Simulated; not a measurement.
Cl$_{4}$Ga, charge -1, triplet, geometry from GFN2-xTB of the parent state (such geometries of metal compounds can be far from the true shape) (a higher spin typed on purpose: for a closed-shell molecule this is an excited state) (a gas-phase anion, which may not be bound at this level).

The input:
Input:
```yaml
crystal:
  periodic: [false, false, false]
  atoms:
    - {symbol: Ga, position_ang: [0.00000000, 0.00000000, -0.00000000]}
    - {symbol: Cl, position_ang: [1.71278737, -0.59908363, -1.19330116]}
    - {symbol: Cl, position_ang: [0.65537446, 0.49189976, 2.01122558]}
    - {symbol: Cl, position_ang: [-0.93767909, 1.73912871, -0.90149802]}
    - {symbol: Cl, position_ang: [-1.43048275, -1.63194484, 0.08357359]}
basis:
  gaussian:
    orbitals: cc-pVDZ
hamiltonian:
  xc: blyp
total_charge: -1
magnetization: {spin_polarized: false, initial_magnetization: 2}
```

**Question.** Estimate the number of basis functions that BLYP/cc-pVDZ returns for this input.

**Answer.** 99

**Question.** Estimate the total energy that BLYP/cc-pVDZ returns for this input.

**Answer.** -3765.7838 Eh

A gas-phase anion may not be bound at this level; its values then depend on the basis.

**Question.** Roughly what does it cost on one core?

**Answer.** roughly 80 core-seconds.
